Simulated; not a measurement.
Exchange energies: the exact (Fock) value of the Kohn-Sham orbitals and density-functional approximations, as 100 (|E| - |E exact|)/|E exact|, negative where the magnitude is too small. Species: Cd+ [Kr] 4d10 5s1; Mc [Rn] 5f14 6d10 7s2 7p3. All-electron calculation, non-relativistic Kohn-Sham, r2SCAN, spin-polarised, spherical densities, point nucleus; meta-GGA in the generalised Kohn-Sham scheme. Program: a radial shooting solver on a logarithmic mesh with Libxc functionals. Every spin shell is full or empty, so the densities are truly spherical. Functionals are evaluated on that one density, not self-consistently.

functional            Cd+        Mc
exact (hartree)  -148.711  -620.501
LDA                 -4.94     -3.27
PBE                 -0.43     -0.37
PBEsol              -2.30     -1.59
revPBE              -0.28     -0.31
RPBE                -0.23     -0.28
PW91                -0.01     -0.01
WC                  -0.88     -0.58
SOGGA               -2.31     -1.60
r2SCAN              -0.08     -0.29
MS2                 -0.57     -0.72
Tao-Mo              -0.79     -0.86
MVS                 +0.09     0.00

Run times: of two timed runs behind this, the shorter took 0.31 s of wall time and the longer 0.5 s, on one thread (processor not recorded).
